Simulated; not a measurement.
Results of a calculation; reference values are marked as such.
Hs2+, 106 electrons, occupied as [Rn] 5f14 6d5 7s1. Level of theory: scalar-relativistic Kohn-Sham, SCAN, spin-polarised, spherical densities, finite nucleus; open shells are filled with parallel spins first (spin-orbit coupling, left out, can overturn this in heavy ions); meta-GGA in the generalised Kohn-Sham scheme; Fermi nuclear charge, rms radius 5.97 fm (estimated from 0.836 A^(1/3) + 0.57 fm) (a radial shooting solver on a logarithmic mesh with Libxc functionals). Some entries of the table are withheld. Estimate them.

orbital  occ.  eigenvalue (Ry)  <1/r> (bohr^-1)  r(max) (bohr)
1s up       1        -12811.78            170.6       0.005801
1s down     1        -12811.78            170.6       0.005801
2s up       1        -2566.185            40.34        0.03680
2s down     1        -2566.177            40.34        0.03680
2p up       3        -1977.117            29.85        0.03346
2p down     3        -1977.108            29.85        0.03346
3s up       1        -682.6991            14.51         0.1059
3s down     1        -682.6959            14.51         0.1059
3p up       3        -524.2399            11.66         0.1132
3p down     3        -524.2358            11.66         0.1132
3d up       5        -420.0683            10.55        0.09364
3d down     5        -420.0605            10.55        0.09365
4s up       1        -192.2540            6.347         0.2348
4s down     1        -192.2414            6.346         0.2348
4p up       3        -140.8067            5.275         0.2594
4p down     3        -140.7974            5.275         0.2594
4d up       5        -100.9442            4.730         0.2621
4d down     5        -100.9323            4.730         0.2621
4f up       7        -62.89572            4.375         0.2222
4f down     7        -62.88303            4.375         0.2222
5s up       1        -48.76644            2.975         0.4710
5s down     1        -48.73382            2.975         0.4709
5p up       3        -31.93206            2.476         0.5351
5p down     3        -31.91021            2.475         0.5353
5d up       5        -17.66655            2.107         0.5896
5d down     5        -17.64595            2.108         0.5899
6s up       1         -9.10419            1.306         0.9573
6s down     1         -8.97369            1.317         0.9553
6p up       3         -4.96523           0.9989          1.165
6p down     3         -4.75634            1.011          1.158
5f up       7              (1)              (2)         0.6683
5f down     7              (3)              (4)         0.6675
7s up       1         -1.84431           0.5126          2.238
6d up       5         -1.81140           0.6755          1.558

Answer. 
(1) 5f up eigenvalue (Ry): -4.61188
(2) 5f up <1/r> (bohr^-1): 1.626
(3) 5f down eigenvalue (Ry): -4.55719
(4) 5f down <1/r> (bohr^-1): 1.637

Cost: the calculation behind this needed 0.34 s of wall time on one thread (processor not recorded).
